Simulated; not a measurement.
Basis-set extrapolation for `BC1(C)[SiH2]C1=N` (PBE0-D4/def2-TZVP geometry, frozen core). Multiplicity 1, RHF reference.

|  | def2-TZVPP | def2-QZVPP |
| --- | --- | --- |
| HF | -486.310508 | -486.328336 |
| MP2 correlation | -0.932768 | -0.992673 |
| CCSD(T) correlation | -1.028087 | not run |

Energies in hartree. Use E(X) = E(∞) + A·exp(−7.88·√X) for Hartree–Fock and E(X) = E(∞) + B·X^(−2.97) for correlation, with X = 3 and 4, and add CCSD(T) minus MP2 of the smaller set to the MP2 limit.

Task: What is the CCSD(T) energy at the basis-set limit?

Result: HF limit: -486.328336 + (-0.017828) × 0.13774 = -486.33079. MP2 limit: -0.992673 + (-0.059905) × 0.74074 = -1.03705. Higher-order term: -1.028087 − (-0.932768) = -0.09532. Total: -487.46316 hartree, 78.2 kcal/mol below CCSD(T)/def2-TZVPP.

Wall times of runs on this molecule (14 atoms): PBE0-D4/def2-TZVPP single point, 3.5 s; CCSD(T)/def2-TZVPP single point, 7.9 min. They ran on 4 threads of Intel Xeon Platinum 8375C. The hosts were shared, and the program was a development build.
